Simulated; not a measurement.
Reactions of AlClH$_{5}$NOSi (`N[SiH2][Al]([OH])[Cl]`).

Isolated molecules relaxed with PBE0-D4/def2-TZVP; ΔE leaves out vibrations. CCSD(T)/CBS adds triple-zeta CCSD(T) − MP2 to the extrapolated MP2 energy (def2 sets, frozen cores). This one scheme is used for every species. Functionals use def2-TZVPP. For Br outer-core shells are correlated without core-valence functions, which leaves a few kJ/mol of doubt a bond. Scalar relativity is left out up to krypton. Each species was taken in one conformer, which may not be the lowest.

```
                                                                   reaction  ωB97X-V (kJ/mol)  B2PLYP (kJ/mol)  MP2/CBS(def2) (kJ/mol)  CCSD/CBS(def2) (kJ/mol)  CCSD(T)/CBS(def2) (kJ/mol)
                        `N[SiH2][Al]([OH])[Cl]` → `[NH2][Al]([OH])[SiH2]Cl`                18               18                      16                       17                          17
    `N[SiH2][Al]([OH])[Cl]` + propane → `C[CH2][Al]([OH])[Cl]` + `C[SiH2]N`               -37              -39                     -48                      -39                         -39
`N[SiH2][Al]([OH])[Cl]` + `C[SiH2]N` → `C[SiH](N)[SiH2]N` + `[OH][AlH][Cl]`                 4                9                       4                        7                           6
           `N[SiH2][Al]([OH])[Cl]` + HCl → `[OH][Al]([Cl])[Cl]` + `N[SiH3]`              -155             -160                    -167                     -159                        -156
      `N[SiH2][Al]([OH])[Cl]` + `COCO` → `N[SiH2]CO` + `C[O][Al]([OH])[Cl]`              -143             -152                    -164                     -153                        -151
           `N[SiH2][Al]([OH])[Cl]` + HBr → `[OH][Al]([Cl])[Br]` + `N[SiH3]`              -153             -158                    -170                     -160                        -158
             `N[SiH2][Al]([OH])[Cl]` + `BO` → `BO[SiH2]N` + `[OH][AlH][Cl]`              -108             -114                    -118                     -113                        -110
     `N[SiH2][Al]([OH])[Cl]` + `N=CO` → `[OH][Al]([OH])[Cl]` + `N=C[SiH2]N`              -116             -127                    -141                     -135                        -132
                `N[SiH2][Al]([OH])[Cl]` + H₂ → `[OH][Al]([SiH3])[Cl]` + NH₃                 8                7                      17                        7                           9
            `N[SiH2][Al]([OH])[Cl]` + H–F → `[OH][Al]([F])[Cl]` + `N[SiH3]`              -176             -185                    -183                     -180                        -176
```

Largest T1 diagnostic: 0.014, for `N=CO`.

Wall-clock times of runs on species here (2 to 15 atoms): PBE0-D4/def2-TZVPP single point (25 runs), 0.05 to 6 s each on 2 to 4 threads, plus one NVIDIA H100 GPU for one of the runs; wB97X-V/def2-TZVPP single point (25 runs), 0.15 to 15 s each on 2 to 4 threads, plus one NVIDIA H100 GPU for one of the runs; CCSD(T)/def2-TZVPP single point (25 runs), 0.1 s to 7.9 min each on 2 to 4 threads, plus one NVIDIA H100 GPU for 4 of the runs; PBE0-D4/def2-TZVP relaxation (25 runs), 0.15 to 62 s each on 2 to 4 threads, plus one NVIDIA H100 GPU for one of the runs; PBE0-D4/def2-TZVP vibrational analysis (21 runs), 0.15 s to 3.1 min each on 2 to 4 threads. They ran on various AMD EPYC, Arm Neoverse and Intel Xeon processors (where recorded). Some hosts and some GPUs were shared, and the program was a development build.
